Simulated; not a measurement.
`CC(C)(C)[CH2][Zr]([F])([F])[F]` + `CC(C)(C)N` → `CC(C)(C)[NH][Zr]([F])([F])[F]` + `CC(C)(C)C`  (ligand exchange at a Zr–C bond)

Gas-phase electronic energies from the program, PBE0-D4/def2-TZVP geometries. CBS: MP2 limit from def2 TZ/QZ plus the TZ coupled-cluster correction, frozen cores. DFT in def2-TZVPP. B3LYP here is the variant with VWN-RPA as its local correlation; programs differ in this. Elements past krypton have def2 core potentials. For Zr outer-core shells are correlated without core-valence functions, which leaves a few kJ/mol of doubt a bond. One conformer a species, not always the lowest.

| level | ΔE (kJ/mol) | difference from CCSD(T)/CBS |
| --- | --- | --- |
| r2SCAN-D4 | -125.9 | -1.8 |
| PBE0-D4 | -123.2 | 0.9 |
| r2SCANh-D4 | -125.8 | -1.7 |
| r2SCAN0-D4 | -125.7 | -1.6 |
| ωB97X-V | -125.9 | -1.8 |
| PBE-QIDH | -127.1 | -3.0 |
| PBE | -122.0 | 2.1 |
| revPBE | -121.6 | 2.5 |
| r2SCAN | -125.8 | -1.7 |
| B3LYP | -128.5 | -4.4 |
| LC-ωPBE | -126.3 | -2.2 |
| HF/def2-SVP | -138.7 | -14.6 |
| HF/def2-TZVPP | -132.3 | -8.2 |
| MP2/def2-TZVPP | -131.0 | -6.9 |
| HF/def2-QZVPP | -131.8 | -7.7 |
| SCS-MP2/def2-QZVPP | -129.3 | -5.2 |
| CCSD(T)/CBS | -124.1 | 0 |

Largest T1 diagnostic among the species: 0.015.

At CCSD(T), def2-SVP lies −13.9 kJ/mol from the extrapolated value and def2-TZVPP −2.7 kJ/mol. Leaving LDA and LC-ωPBE aside and taking each functional with its dispersion term where it has one, the values, not all of them listed here, spread over 8.4 kJ/mol, from CAM-B3LYP-D4 to PBE-D4.

CCSD(T)/CBS has its own doubt, a few kJ/mol and more with outer-core shells, so smaller differences from it don't rank the levels.

Wall-clock times of runs on species here (16 to 20 atoms): CAM-B3LYP-D4/def2-TZVPP single point (4 runs), 6 to 22 s each on 2 to 5 threads, plus one NVIDIA H100 GPU for 3 of the runs; PBE0-D4/def2-TZVP vibrational analysis, 5.1 min on 4 threads. The processor was AMD EPYC 7R13 (where recorded). Some hosts and some GPUs were shared, and the program was a development build.
